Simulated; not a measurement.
The numbers below are computed, except where a source is named.
Task: Mean orbital radii <r> (bohr) of neutral plutonium, [Rn] 5f6 7s2, of relativity; Dirac values are averaged over j with weights 2j + 1. Spin-unpolarised spherical Kohn-Sham, PBEsol, point nucleus unless stated (finite: rms radius 5.8948 fm), a radial shooting solver on a logarithmic mesh with Libxc functionals. A level marked "c x" has the speed of light scaled by that factor and shares open shells by 2j + 1; other Dirac levels either fill j = l - 1/2 first or share by 2j + 1.

shell  non-rel.
3d       0.1372
4s       0.3556
4p       0.3546
4d       0.3499
4f       0.3351
5s       0.7304
5p       0.7604
5d       0.8430
6s        1.657
6p        1.879
5f        1.254
7s        4.811

Give the values at the level "Dirac, c x 3".

Result: 
shell  Dirac, c x 3  change of magnitude (%)
3d           0.1369                    -0.22
4s           0.3510                    -1.30
4p           0.3522                    -0.67
4d           0.3495                    -0.13
4f           0.3356                    +0.16
5s           0.7213                    -1.24
5p           0.7558                    -0.60
5d           0.8429                    -0.01
6s            1.634                    -1.41
6p            1.868                    -0.58
5f            1.269                    +1.16
7s            4.752                    -1.24

Run times: of two timed runs behind this, the shorter took 0.14 s of wall time and the longer 0.22 s, on one thread (processor not recorded).
